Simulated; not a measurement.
Program: an electronic-structure code. Geometries: PBE0-D4/def2-TZVP. ΔE: electronic, gas phase. CCSD(T)/CBS is the MP2 limit (def2-TZVPP, def2-QZVPP) plus CCSD(T) − MP2 in def2-TZVPP, frozen cores. DFT in def2-TZVPP. B3LYP here is the variant with VWN-RPA as its local correlation; programs differ in this. Elements past krypton have def2 core potentials. For Cd, Ge outer-core shells are correlated without core-valence functions, which leaves a few kJ/mol of doubt a bond. Scalar relativity is left out up to krypton. One conformer a species, not always the lowest.

Consider the redistribution: `[CH3][Cd][CH3]` + `[NH2][GeH]([OH])[F]` → `[CH3][Cd][F]` + `[CH3][GeH]([NH2])[OH]`.

(1) Is it downhill or uphill in electronic energy at CCSD(T)/CBS, and by how much? (Estimate.)

(2) What do these levels give: LDA (SPW92), B3LYP-D4, ωB97X-V, r2SCAN0, BHLYP, MP2/def2-TZVPP? (Estimate.)

Largest T1 diagnostic among the species: 0.014.

Answers

(1) The program gave: Uphill: ΔE = +0.08 eV.

(2) The program gave: LDA (SPW92) 0.16, B3LYP-D4 0.08, ωB97X-V 0.09, r2SCAN0 0.13, BHLYP 0.12, MP2/def2-TZVPP 0.24 eV.

Leaving LDA and LC-ωPBE aside and taking each functional with its dispersion term where it has one, the values, not all of them listed here, spread over 0.12 eV, from revPBE-D4 to PBE-QIDH. LDA lies +0.09 eV from PBE without D4. From r2SCAN to r2SCAN0 (25 % exact exchange), in def2-TZVPP and without D4, ΔE moves by +0.03 eV. In def2-TZVPP, CCSD(T) changes the Hartree–Fock value by +0.06 eV (the triples alone add +0.02 eV) and MP2 changes it by +0.12 eV.

Wall-clock times of runs on species here (6 to 11 atoms): revPBE-D4/def2-TZVPP single point (4 runs), 1 to 2.5 s each; PBE0-D4/def2-TZVPP single point (4 runs), 1.2 to 3.9 s each; MP2/def2-QZVPP single point (4 runs), 8 to 26 s each; CCSD(T)/def2-TZVPP single point (4 runs), 71 s to 2.9 min each. They ran on 2 to 4 threads of Arm Neoverse V1 or Intel Xeon Platinum 8581C (where recorded). Some hosts were shared, and the program was a development build.
